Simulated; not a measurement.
C2H8FNSi, SMILES `CN[SiH](C)F`. Charge 0, multiplicity 1.

Z-matrix (Å, degrees):
```
C
N 1 1.448
H 1 1.096 2 113.1
H 1 1.092 2 109.8 3 -119.9
H 1 1.094 2 111.2 3 121.9
Si 2 1.699 1 126.6 3 95.8
H 2 1.008 1 113.5 3 -65.3
F 6 1.611 2 113.3 1 -74.3
C 6 1.854 2 111.6 1 45.0
H 6 1.483 2 106.4 1 170.1
H 9 1.093 6 110.0 2 178.4
H 9 1.092 6 111.0 2 58.4
H 9 1.093 6 111.5 2 -62.5
```

Q: List the harmonic frequencies (cm⁻¹, unscaled) at PBE0-D4/def2-TZVP. (Estimate.)

A: Computed: 74, 113, 140, 180, 251, 294, 393, 445, 668, 709, 769, 796, 836, 898, 924, 1107, 1145, 1167, 1282, 1421, 1447, 1448, 1464, 1486, 1518, 2232, 3020, 3055, 3076, 3120, 3136, 3144, 3627.

Q: Is this a minimum?

A: Yes, all 33 modes are real.

Q: Give the ideal-gas thermochemistry at 298.15 K and 1 bar (rigid rotor, harmonic oscillator; point group C1, symmetry number 1).

A: Zero-point energy 271.5 kJ/mol; H(298) − E = 294.3 kJ/mol; entropy 357.2 J/(mol·K), of which translation 165.4, rotation 111.5, vibration 80.3; G(298) − E = 187.8 kJ/mol. Modes under 100 cm⁻¹ are hindered rotations or soft bends, so the harmonic entropy is rough.

Q: Rotational constants (cm⁻¹)?

A: 0.1718, 0.09607, 0.07694.

Wall times of runs on this molecule (13 atoms): PBE0-D4/def2-TZVP relaxation, 33 s; PBE0-D4/def2-TZVP vibrational analysis, 3.5 min. They ran on 4 threads of Arm Neoverse V1. The hosts were shared, so the times are rough. The program was a development build.
